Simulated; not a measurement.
Hs II, configuration [Rn] 5f14 6d5 7s2 (the NIST ground configuration).

Calculated with a radial shooting solver on a logarithmic mesh with Libxc functionals: non-relativistic Kohn-Sham, LDA (Slater exchange, Perdew-Wang correlation), spin-polarised, spherical densities, point nucleus; open shells are filled with parallel spins first (spin-orbit coupling, left out, can overturn this in heavy ions); relativity is left out, which matters for an element this heavy.

Energy parts (hartree):
total: -37546.6831
kinetic: 37538.0143
electron-nucleus: -89019.4142
Hartree: 14488.7293
exchange-correlation: -554.0126

Orbitals (lengths in bohr, moments of r in powers of bohr; r(max) is where P^2 peaks; r(90%) holds 90 % of the orbital's charge):
| orbital | occ. | eigenvalue (hartree) | r(90%) | r(max) |
|---|---|---|---|---|
| 1s up | 1 | -5148.238 | 0.0249 | 0.009296 |
| 1s down | 1 | -5148.238 | 0.0249 | 0.009296 |
| 2s up | 1 | -922.9615 | 0.0890 | 0.05008 |
| 2s down | 1 | -922.9550 | 0.0890 | 0.05008 |
| 2p up | 3 | -897.9370 | 0.0789 | 0.03867 |
| 2p down | 3 | -897.9315 | 0.0789 | 0.03867 |
| 3s up | 1 | -245.6465 | 0.208 | 0.1340 |
| 3s down | 1 | -245.6433 | 0.208 | 0.1340 |
| 3p up | 3 | -232.9160 | 0.201 | 0.1251 |
| 3p down | 3 | -232.9130 | 0.201 | 0.1251 |
| 3d up | 5 | -209.0415 | 0.179 | 0.09681 |
| 3d down | 5 | -209.0373 | 0.179 | 0.09682 |
| 4s up | 1 | -67.85952 | 0.421 | 0.2864 |
| 4s down | 1 | -67.85475 | 0.421 | 0.2864 |
| 4p up | 3 | -61.64421 | 0.422 | 0.2819 |
| 4p down | 3 | -61.63924 | 0.422 | 0.2819 |
| 4d up | 5 | -49.94451 | 0.419 | 0.2677 |
| 4d down | 5 | -49.93889 | 0.419 | 0.2677 |
| 4f up | 7 | -33.46944 | 0.402 | 0.2202 |
| 4f down | 7 | -33.46420 | 0.402 | 0.2202 |
| 5s up | 1 | -16.12625 | 0.824 | 0.5646 |
| 5s down | 1 | -16.11613 | 0.824 | 0.5646 |
| 5p up | 3 | -13.46341 | 0.853 | 0.5744 |
| 5p down | 3 | -13.45300 | 0.852 | 0.5745 |
| 5d up | 5 | -8.64804 | 0.926 | 0.5964 |
| 5d down | 5 | -8.63605 | 0.925 | 0.5964 |
| 5f up | 7 | -2.61646 | 1.16 | 0.6493 |
| 5f down | 7 | -2.59496 | 1.15 | 0.6489 |
| 6s up | 1 | -2.76468 | 1.79 | 1.167 |
| 6s down | 1 | -2.68429 | 1.78 | 1.161 |
| 6p up | 3 | -1.93940 | 1.99 | 1.251 |
| 6p down | 3 | -1.84963 | 1.98 | 1.243 |
| 6d up | 5 | -0.69603 | 2.75 | 1.533 |
| 6d down | 0 | -0.59943 | 2.84 | 1.526 |
| 7s up | 1 | -0.45122 | 4.54 | 2.806 |
| 7s down | 1 | -0.40931 | 4.78 | 2.914 |

The highest occupied level is 7s down at -11.138 eV. The configuration is held as typed, so some empty levels lie below it. The density falls to 0.001 e/bohr^3 at r = 4.66 bohr. Summed over all electrons, <r^2> = 79.97 bohr^2, which gives a Langevin (diamagnetic) susceptibility term of -63.3 x 10^-6 cm^3/mol. Virial ratio -V/T = 2.00023. Spin moment in Bohr magnetons: 5. The spin density at the nucleus is -0.360 e/bohr^3 (1s -0.076, 2s -0.083, 3s -0.158, 4s -0.064, 5s 0.122, 6s -3.942, 7s 3.840). The electron density at the nucleus is 9.131e+05 e/bohr^3. For comparison, the ionisation energy in NIST's Atomic Spectra Database is 18.2 eV (semi-empirical). In exact Kohn-Sham theory the highest level is minus the ionisation energy, but local and semilocal functionals leave it too shallow, through self-interaction and a potential that decays too fast; potentials with the right tail come closer.

The calculation behind this took 3.8 s on one thread (processor not recorded).
